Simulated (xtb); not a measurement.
H₆AgN₂, charge +3, singlet, at a GFN2-xTB geometry of the parent state (such geometries of metal compounds can be far from the true shape) (a state made from the parent by changing its charge).

xtb was given this input:
```
$ xtb mol.xyz --gfn 2 --chrg 3 --uhf 0 --json

# file mol.xyz
9

Ag    -0.00000000    -0.00000000     0.00000000
N     -1.24067725    -0.67082294     1.77286030
H     -1.65718678     0.11188149     2.27566513
H     -0.69325101    -1.19150804     2.45706103
H     -2.01203145    -1.27912100     1.50100505
N      1.24067725     0.67082294    -1.77286030
H      0.99615131     1.60911881    -2.08706888
H      1.12783478     0.06007285    -2.58104964
H      2.23848315     0.68955590    -1.56561269
```

**Question.** What does this run give for the partial charges in atom order, HOMO-LUMO gap?

**Answer.** 
- partial charges in atom order = Ag1 1.04, N2 -0.16, H3 0.38, H4 0.38, H5 0.38, N6 -0.16, H7 0.38, H8 0.38, H9 0.38
- HOMO-LUMO gap = 0.13 eV

The gap is so small that xtb's electronic smearing leaves 1.86 and 0.14 electrons in the two frontier orbitals. This is not a clean closed-shell singlet, and a triplet may lie lower.
